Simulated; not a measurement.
Values are calculated unless marked as measured or tabulated.
Species: Tm V. Configuration: [Kr] 4d10 4f11 5s1 5p6 5f1 (not the ground configuration). Level of theory: scalar-relativistic Kohn-Sham, BLYP, spin-polarised, spherical densities, finite nucleus; open shells are filled with parallel spins first (spin-orbit coupling, left out, can overturn this in heavy ions); Fermi nuclear charge, rms radius 5.2256 fm (a radial shooting solver on a logarithmic mesh with Libxc functionals).

Local quantities along the radius. ELF = 1/(1 + alpha^2) is the electron localisation function; alpha = (tau - tau_W)/tau_unif compares the Pauli kinetic energy density with that of the uniform gas (summed over spins). tau is taken from the large components.

```
   r/bohr * ELF (the largest magnitude, 0.999, reaches the edge; | marks zero)
0.0009887 |                                                      *
  0.00134 |                                                      *
 0.001816 |                                                      *
 0.002461 |                                                      *
 0.003336 |                                                      *
 0.004521 |                                                      *
 0.006127 |                                                      *
  0.00837 |                                                     *
  0.01134 |                                                    *
  0.01537 |                                              *
  0.02083 |                             *
  0.02824 |                 *
  0.03827 |                        *
  0.05186 |                                      *
  0.07029 |                                      *
  0.09526 |                      *
   0.1291 |                      *
    0.175 |                                      *
   0.2371 |                               *
   0.3214 |             *
   0.4356 |                                  *
   0.5903 |                                    *
      0.8 |                    *
    1.093 |                     *
    1.481 |                             *
    2.007 |         *
    2.721 |*
    3.687 |*
    4.997 *
    6.773 *
    9.179 *
```

On this mesh the ELF has minima near r = 0.028, 0.11, 0.32, 0.93 bohr, which separate the shells, and maxima near 0.060 (0.74), 0.20 (0.72), 0.51 (0.72), 1.5 (0.55).

Run time: the run behind this took 0.27 s of wall time on one thread (processor not recorded).
